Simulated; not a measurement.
CH5NSiTe, SMILES `N=C([SiH3])[TeH]`. The species carries charge 0 and has multiplicity 1. Te: def2 effective core potential. All single points use the PBE0-D4/def2-TZVP geometry. It is one conformer, not always the lowest.

```xyz
9

N     0.542    0.641   -1.810
C     0.407    0.505   -0.561
Si   -0.631   -0.801    0.332
Te    1.464    1.899    0.656
H     0.008   -0.060   -2.328
H    -1.667   -0.133    1.159
H     0.244   -1.620    1.206
H    -1.266   -1.649   -0.713
H     0.900    1.217    2.061
```

**Question.** What is the dipole moment at B3LYP/def2-TZVPP? (Estimate.)

**Answer.** The calculation gave: 1.85 D, with components (-1.02, -1.29, 0.85) D in this frame, pointing from negative to positive charge.

**Question.** And with PBE, r2SCAN, ωB97M-V? (Best estimate.)

**Answer.** Computed: PBE 1.72 D, r2SCAN 1.86 D, ωB97M-V 1.95 D.

**Question.** Give the Mulliken charges with B3LYP, PBE, ωB97M-V in def2-TZVPP. (An estimate is asked.)

**Answer.** Computed: 
```csv
atom,B3LYP,PBE,ωB97M-V
N1,-0.24,-0.22,-0.22
C2,-0.10,-0.07,-0.11
Si3,0.22,0.14,0.11
Te4,0.16,0.12,0.12
H5,0.15,0.16,0.13
H6,-0.04,-0.03,0.00
H7,-0.04,-0.03,0.00
H8,-0.06,-0.05,-0.02
H9,-0.05,-0.03,-0.02
```

B3LYP here is the variant with VWN-RPA as its local correlation; programs differ in this.

Wall-clock times of runs on this molecule (9 atoms): PBE0-D4/def2-TZVPP single point, 2.8 s; wB97M-V/def2-TZVPP single point, 11 s; PBE0-D4/def2-TZVP relaxation, 38 s. They ran on 4 threads of Arm Neoverse V1. The hosts were shared with other jobs. The program was a development build.
